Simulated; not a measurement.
The numbers below are computed, except where a source is named.
Task: All-electron atom: Hs V in [Rn] 5f14 6d4 (the NIST ground configuration). Code: a radial shooting solver on a logarithmic mesh with Libxc functionals. Model: scalar-relativistic Kohn-Sham, PBE, spin-unpolarised, spherical densities, point nucleus. Some entries of the table are withheld. Estimate them.

orbital  occ.  eigenvalue (eV)  <1/r> (bohr^-1)
1s          2        -175205.3            173.9
2s          2        -35073.40            40.92
2p          6        -26865.91            29.84
3s          2        -9325.205            14.66
3p          6        -7127.256            11.65
3d         10        -5721.039              (1)
4s          2        -2633.651            6.402
4p          6        -1923.090            5.268
4d         10        -1387.389            4.727
4f         14        -874.7575              (2)
5s          2        -685.4823              (3)
5p          6        -452.5100            2.477
5d         10              (4)            2.104
6s          2              (5)            1.330
6p          6         -89.4124            1.024
5f         14         -85.9746            1.631
6d          4         -44.2366              (6)

Result: 
(1) 3d <1/r> (bohr^-1): 10.55
(2) 4f <1/r> (bohr^-1): 4.376
(3) 5s <1/r> (bohr^-1): 3.007
(4) 5d eigenvalue (eV): -261.3394
(5) 6s eigenvalue (eV): -148.5431
(6) 6d <1/r> (bohr^-1): 0.7216

Timing: the calculation behind this took 0.27 s (wall time) on one thread (processor not recorded).
